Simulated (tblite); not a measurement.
Compound: C₅H₇ClNO (doublet state).
SMILES with atom numbers: `[O:1]=[CH:2][NH:3][CH:4][CH2:5]/[CH:6]=[CH:7]/[Cl:8]` (hydrogens: H9 on C2; H10 on N3; H11 on C4; H12, H13 on C5; H14 on C6; H15 on C7)

A start from a force field or distance geometry was refined with tblite, GFN2-xTB geometry optimisation, gas phase. Values at the start:

```csv
coordinate,start
O1=C2,1.212 Å
C2–N3,1.392 Å
C2–H9,1.104 Å
N3–C4,1.372 Å
N3–H10,1.010 Å
C4–C5,1.494 Å
C4–H11,1.088 Å
C5–C6,1.490 Å
C5–H12,1.098 Å
C6=C7,1.342 Å
C6–H14,1.087 Å
C7–Cl8,1.722 Å
C7–H15,1.083 Å
O1–C2–N3,126.6°
C2–N3–C4,122.6°
N3–C4–C5,121.6°
C4–C5–C6,114.3°
C5–C6–C7,123.7°
C6–C7–Cl8,122.5°
C2–N3–C4–C5,177°
N3–C4–C5–C6,30°
C4–C5–C6–C7,-118°
C5–C6–C7–Cl8,180°
```

Problem. How do these coordinates change at the GFN2-xTB level?

Solution. 
```json
{"coordinate": "C2–N3", "GFN2-xTB (Å or °)": "1.368", "change": "-0.024"}
{"coordinate": "C6=C7", "GFN2-xTB (Å or °)": "1.323", "change": "-0.019"}
{"coordinate": "C5–C6", "GFN2-xTB (Å or °)": "1.508", "change": "+0.018"}
{"coordinate": "N3–C4", "GFN2-xTB (Å or °)": "1.359", "change": "-0.013"}
{"coordinate": "C4–H11", "GFN2-xTB (Å or °)": "1.075", "change": "-0.013"}
{"coordinate": "C4–C5", "GFN2-xTB (Å or °)": "1.483", "change": "-0.011"}
{"coordinate": "C6–H14", "GFN2-xTB (Å or °)": "1.079", "change": "-0.008"}
{"coordinate": "C5–H12", "GFN2-xTB (Å or °)": "1.092", "change": "-0.006"}
{"coordinate": "C2–H9", "GFN2-xTB (Å or °)": "1.101", "change": "-0.003"}
{"coordinate": "C7–H15", "GFN2-xTB (Å or °)": "1.080", "change": "-0.003"}
{"coordinate": "N3–H10", "GFN2-xTB (Å or °)": "1.012", "change": "+0.002"}
{"coordinate": "C7–Cl8", "GFN2-xTB (Å or °)": "1.723", "change": "+0.001"}
{"coordinate": "O1=C2", "GFN2-xTB (Å or °)": "1.211", "change": "-0.001"}
{"coordinate": "C4–C5–C6", "GFN2-xTB (Å or °)": "107.3", "change": "-7.0"}
{"coordinate": "O1–C2–N3", "GFN2-xTB (Å or °)": "124.4", "change": "-2.2"}
{"coordinate": "C2–N3–C4", "GFN2-xTB (Å or °)": "124.4", "change": "+1.8"}
{"coordinate": "N3–C4–C5", "GFN2-xTB (Å or °)": "120.3", "change": "-1.3"}
{"coordinate": "C5–C6–C7", "GFN2-xTB (Å or °)": "123.0", "change": "-0.7"}
{"coordinate": "C6–C7–Cl8", "GFN2-xTB (Å or °)": "122.9", "change": "+0.4"}
{"coordinate": "N3–C4–C5–C6", "GFN2-xTB (Å or °)": "81", "change": "+51"}
{"coordinate": "C2–N3–C4–C5", "GFN2-xTB (Å or °)": "-170", "change": "+13"}
{"coordinate": "C4–C5–C6–C7", "GFN2-xTB (Å or °)": "-107", "change": "+11"}
{"coordinate": "C5–C6–C7–Cl8", "GFN2-xTB (Å or °)": "175", "change": "-5"}
```

The energy falls by 9.3 kJ/mol over 160 L-BFGS steps, the largest force on an atom goes from 1.32 to 0.009 eV/Å, and the atoms move by 0.634 Å rms after alignment. The bond that changes most is C2–N3 (ends: carbon bonded to N, O and H; nitrogen bonded to 2 C and H), which shortens by 0.024 Å. Bonds longer at the end by more than 0.005 Å: 1 of 14; shorter: 7. Among the dihedrals that turn most is H11–C4–C5–H12, from 82° to 156°. Rotational constants go from 4498, 574.2, 520.4 to 3414, 641.8, 578.1 MHz.

Hardware: an Intel Xeon at 2.50 GHz with one thread (shared host). Cost: 3.2 s.

Its GFN2-xTB frequencies are all real (lowest 32 cm⁻¹). 3 starts were optimised and ended at 0.00, 0.92 and 2.29 kcal/mol (GFN2-xTB); the lowest of these is shown.

One conformer stands for the species.

The numbers are calculated, not measured.
